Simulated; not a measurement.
Input:
A basis named .json is the Basis Set Exchange file of that set.

Input:
```yaml
crystal:
  periodic: [false, false, false]
  atoms:
    - {symbol: Ti, position_ang: [-0.00000000, -0.00000000, -0.37574729]}
    - {symbol: N, position_ang: [0.00000000, 0.00000000, 1.18092005]}
basis:
  gaussian:
    orbitals: def2-TZVPPD.json
    fitting: {mean_field: def2-universal-jkfit, correlation: def2-TZVPPD-RIFIT.json}
total_charge: -1
magnetization: {spin_polarized: false}
correlation: {method: mp2, electrons: outside_noble_gas}
```

**Question.** What final total energy does it print?

**Answer.** -903.17936 Eh (RI-MP2/def2-TZVPPD). The basis has 104 functions.

This state (charge -1, singlet) is run at the relaxed geometry of the species with charge 0 and multiplicity 2.
